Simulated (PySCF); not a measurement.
A small calculation by hand: oscillator strength and radiative lifetime

Al(H)2(OH)(PH3) (AlH6OP), SMILES P.[OH][AlH2] (of its parts, which are bonded in the computed structure), neutral, multiplicity 1.

Coordinates come from a PBE0-D3(BJ)/def2-SVP optimisation.

TDA-ωB97X/def2-SVPD (PySCF) puts the first singlet state with f over 0.02 at 7.59 eV (vertical), with the transition dipole (-0.245, -0.025, -0.397) in atomic units.

Question: Find the oscillator strength, the wavelength and the radiative lifetime that this transition would have in vacuum if emission retraced absorption.

Answer: 
|μ|² = 0.2183 au, so |μ| = 1.19 D. ΔE = 7.59/27.211 = 0.2789 hartree. f = (2/3) ΔE |μ|² = 0.041 (the program prints 0.041).
λ = 1239.84/7.59 = 163 nm; ν = 61217 cm⁻¹.
Einstein's coefficient A = 0.6670 ν² f s⁻¹ (ν in cm⁻¹) = 1.0e8 s⁻¹, so τ = 1/A = 9.9 ns. This state is S4; the lower singlets have f = 0.006, 0.003, 0.009. The figure is the radiative limit of this one transition; relaxation, internal conversion, crossing to triplets and a medium change what is measured.
